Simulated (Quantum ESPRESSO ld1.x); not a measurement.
The nobelium ion No+, 101 electrons, occupied as [Rn] 5f13 7s1 7p1 (not the ground configuration).

All-electron calculation, scalar-relativistic Kohn-Sham, LDA (Slater exchange, Perdew-Zunger correlation), spin-polarised, spherical densities, point nucleus; open shells are filled with parallel spins first. Program: ld1.x of Quantum ESPRESSO 7.5.

Energy parts (Ry):
part                       energy
total                  -73148.494
kinetic                 91010.910
electron-nucleus      -189756.834
Hartree                 26705.940
exchange-correlation    -1108.510

Orbitals (lengths in bohr, moments of r in powers of bohr; <r^-3> diverges for s and p1/2; r(max) is where P^2 peaks; r(90%) holds 90 % of the orbital's charge):
\begin{tabular}{lrrrrrr}
orbital & occ. & eigenvalue (Ry) & r(90%) & <r^4> & r(max) & <r^-3> \\ \hline
1s up & 1 & -11052.8 & 0.0217 & 1.095e-07 & 0.0066 & - \\
1s down & 1 & -11052.8 & 0.0217 & 1.095e-07 & 0.0066 & - \\
2s up & 1 & -2154.30 & 0.0764 & 0.00001420 & 0.041 & - \\
2s down & 1 & -2154.30 & 0.0764 & 0.00001420 & 0.041 & - \\
2p up & 3 & -1709.93 & 0.0770 & 0.00001474 & 0.036 & 74790 \\
2p down & 3 & -1709.92 & 0.0770 & 0.00001474 & 0.036 & 74790 \\
3s up & 1 & -561.733 & 0.185 & 0.0005009 & 0.116 & - \\
3s down & 1 & -561.722 & 0.185 & 0.0005009 & 0.116 & - \\
3p up & 3 & -441.407 & 0.199 & 0.0006596 & 0.122 & 18910 \\
3p down & 3 & -441.394 & 0.199 & 0.0006596 & 0.122 & 18910 \\
3d up & 5 & -354.522 & 0.188 & 0.0005181 & 0.101 & 1885 \\
3d down & 5 & -354.511 & 0.188 & 0.0005181 & 0.101 & 1885 \\
4s up & 1 & -151.933 & 0.386 & 0.009641 & 0.259 & - \\
4s down & 1 & -151.924 & 0.386 & 0.009640 & 0.259 & - \\
4p up & 3 & -112.878 & 0.427 & 0.01435 & 0.282 & 5248 \\
4p down & 3 & -112.869 & 0.427 & 0.01435 & 0.282 & 5248 \\
4d up & 5 & -79.7906 & 0.451 & 0.01755 & 0.284 & 486.0 \\
4d down & 5 & -79.7811 & 0.451 & 0.01755 & 0.284 & 486.0 \\
4f up & 7 & -46.7372 & 0.451 & 0.01740 & 0.242 & 112.7 \\
4f down & 7 & -46.7246 & 0.451 & 0.01739 & 0.242 & 112.7 \\
5s up & 1 & -36.0642 & 0.766 & 0.1528 & 0.523 & - \\
5s down & 1 & -36.0301 & 0.766 & 0.1527 & 0.523 & - \\
5p up & 3 & -23.4312 & 0.881 & 0.2657 & 0.589 & 1388 \\
5p down & 3 & -23.3898 & 0.881 & 0.2654 & 0.589 & 1389 \\
5d up & 5 & -11.9693 & 1.04 & 0.5048 & 0.654 & 108.5 \\
5d down & 5 & -11.9233 & 1.04 & 0.5047 & 0.654 & 108.6 \\
6s up & 1 & -5.82180 & 1.69 & 3.618 & 1.09 & - \\
6s down & 1 & -5.78047 & 1.69 & 3.620 & 1.09 & - \\
6p up & 3 & -2.90369 & 2.20 & 10.32 & 1.33 & 209.7 \\
6p down & 3 & -2.86521 & 2.20 & 10.13 & 1.33 & 210.0 \\
5f up & 7 & -1.56976 & 1.61 & 3.329 & 0.780 & 13.83 \\
5f down & 6 & -1.52331 & 1.61 & 3.276 & 0.780 & 13.83 \\
7s up & 1 & -0.96845 & 4.51 & 177.9 & 2.76 & - \\
7s down & 0 & -0.87408 & 4.52 & 179.3 & 2.72 & - \\
7p up & 1 & -0.53800 & 6.16 & 617.5 & 3.80 & 21.37 \\
7p down & 0 & -0.44614 & 6.56 & 783.9 & 3.86 & 19.26 \\
\end{tabular}

The highest occupied level is 7p up at -7.320 eV. The configuration is held as typed, so some empty levels lie below it. Spin moment in Bohr magnetons: 3. Summed over all electrons, <r^2> = 79.17 bohr^2, which gives a Langevin (diamagnetic) susceptibility term of -62.7 x 10^-6 cm^3/mol.

The calculation behind this took 2.9 s of wall time on one thread (processor not recorded).
